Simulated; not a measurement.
Ionisation ladder of mendelevium, from Md88+ to Md100+. Each ion is in the ground configuration listed by NIST, and IE = E(next ion) - E(this ion), with E = 0 for the bare nucleus. Method: non-relativistic Kohn-Sham, PBE, spin-polarised, spherical densities, point nucleus; open shells are filled with parallel spins first (spin-orbit coupling, left out, can overturn this in heavy ions); relativity is left out, which matters for an element this heavy; computed with a radial shooting solver on a logarithmic mesh with Libxc functionals.

| species | configuration | E (hartree) | IE, Delta-SCF (eV) | -e(HOMO) (eV) | HOMO | <r> HOMO (bohr) | IE, NIST (eV) | kind | error (eV) |
|---|---|---|---|---|---|---|---|---|---|
| Md88+ | [Ne] 3s2 3p1 | -20952.6800 | 12619.5 | 12538.6 | 3p up | 0.134 | 14800 | theory | -2180.5 |
| Md89+ | [Ne] 3s2 | -20488.9224 | 12957.4 | 12885.9 | 3s | 0.142 | 15200 | theory | -2242.6 |
| Md90+ | [Ne] 3s1 | -20012.7458 | 13128.3 | 13056.4 | 3s up | 0.142 | 15400 | theory | -2271.7 |
| Md91+ | [Ne] | -19530.2909 | 30315 | 30097 | 2p | 0.0517 | 31000 | theory | -685.4 |
| Md92+ | [He] 2s2 2p5 | -18416.2488 | 30747 | 30532 | 2p down | 0.0515 | 31500 | theory | -752.9 |
| Md93+ | [He] 2s2 2p4 | -17286.3134 | 31171 | 30961 | 2p down | 0.0513 | 32000 | theory | -829.5 |
| Md94+ | [He] 2s2 2p3 | -16140.8177 | 31745 | 31522 | 2p up | 0.0510 | 32500 | theory | -755.4 |
| Md95+ | [He] 2s2 2p2 | -14974.2247 | 32186 | 31966 | 2p up | 0.0509 | 39500 | theory | -7314.4 |
| Md96+ | [He] 2s2 2p1 | -13791.4276 | 32617 | 32403 | 2p up | 0.0507 | 40100 | theory | -7482.9 |
| Md97+ | [He] 2s2 | -12592.7718 | 33213 | 33055 | 2s | 0.0603 | 41000 | theory | -7787.0 |
| Md98+ | [He] 2s1 | -11372.2177 | 33620 | 33462 | 2s up | 0.0601 | 41548 | theory | -7928.5 |
| Md99+ | [He] | -10136.7235 | 137060 | 136436 | 1s | 0.0149 | 162066 | theory | -25005.5 |
| Md100+ | 1s1 | -5099.8442 | 138774 | 138146 | 1s up | 0.0149 | 164764 | theory | -25990.2 |

Reference values: NIST Atomic Spectra Database (exp. = measured, semi-emp. = semi-empirical, theory = theoretical value adopted there). The ionisation energy per charge of the ion left behind rises most, in proportion, at Md99+ ([He]), from 339.59 to 1370.6 eV. Relativity is left out here, which matters for elements this heavy. Open shells are spherical and high-spin; term and fine-structure splittings are not resolved.

Timing: 13 timed runs behind this needed 0.03 to 0.09 s of wall time each (median 0.06 s), on one thread (processor not recorded).
